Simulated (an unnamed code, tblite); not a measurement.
Forces on Ga(AsMe3)H3 (C₃H₁₂AsGa) at its r2SCAN-D4/def2-SVP geometry. Charge 0, multiplicity 1.

The xTB rows come from tblite.

GFN1-xTB (tblite), largest force 0.44 eV/Å:

```xyz
17
positions Å, forces eV/Å
Ga   -1.207   -0.741    2.164   -0.130   -0.078    0.233
As   -0.027   -0.013    0.042   -0.183   -0.115    0.332
C    -1.043   -0.154   -1.612    0.031    0.042   -0.237
C     0.580    1.835   -0.021    0.115    0.149   -0.154
C     1.600   -0.981   -0.408    0.172    0.002   -0.175
H    -0.445    0.182   -2.472   -0.369   -0.160    0.189
H    -1.950    0.461   -1.528    0.296   -0.233   -0.173
H    -1.345   -1.201   -1.758    0.065    0.400   -0.085
H    -0.287    2.501    0.100    0.388   -0.121   -0.081
H     1.274    2.012    0.814   -0.206    0.066   -0.354
H     1.084    2.052   -0.974   -0.150    0.109    0.404
H     2.320   -0.872    0.416   -0.149   -0.095   -0.375
H     1.362   -2.049   -0.522    0.216    0.353   -0.019
H     2.042   -0.599   -1.340   -0.012   -0.272    0.352
H    -1.479   -2.248    1.785    0.004    0.266    0.160
H    -2.425    0.259    2.116    0.187   -0.226    0.101
H    -0.053   -0.443    3.198   -0.276   -0.088   -0.119
```

GFN2-xTB (tblite), largest force 0.30 eV/Å:

```
Ga -0.068 -0.039 0.121
As -0.084 -0.056 0.158
C -0.077 0.009 -0.277
C 0.116 0.248 -0.087
C 0.239 -0.086 -0.133
H -0.186 -0.091 0.174
H 0.196 -0.144 -0.054
H 0.055 0.243 0.000
H 0.216 -0.120 -0.034
H -0.148 -0.006 -0.200
H -0.112 -0.001 0.246
H -0.136 -0.042 -0.205
H 0.087 0.233 0.013
H -0.065 -0.129 0.228
H 0.022 0.273 0.129
H 0.202 -0.214 0.069
H -0.255 -0.077 -0.147
```

r2SCAN-D4/def2-TZVP (unnamed code), largest force 0.33 eV/Å:

```
Ga -0.012 -0.002 0.016
As 0.028 0.007 -0.033
C -0.203 -0.039 -0.261
C 0.088 0.321 0.023
C 0.276 -0.183 -0.050
H -0.148 -0.088 0.251
H 0.261 -0.164 -0.017
H 0.095 0.291 0.046
H 0.237 -0.195 -0.040
H -0.191 -0.061 -0.236
H -0.143 -0.080 0.257
H -0.207 -0.020 -0.229
H 0.055 0.303 0.027
H -0.137 -0.092 0.256
H 0.005 0.037 0.010
H 0.026 -0.026 0.008
H -0.030 -0.008 -0.028
```

Wall-clock times with 17 atoms in the input: r2SCAN-D4/def2-TZVP single point in the unnamed code, 11 s on 2 threads on AMD EPYC 7R13. The hosts were shared, so the times are rough. The unnamed code was a development build.
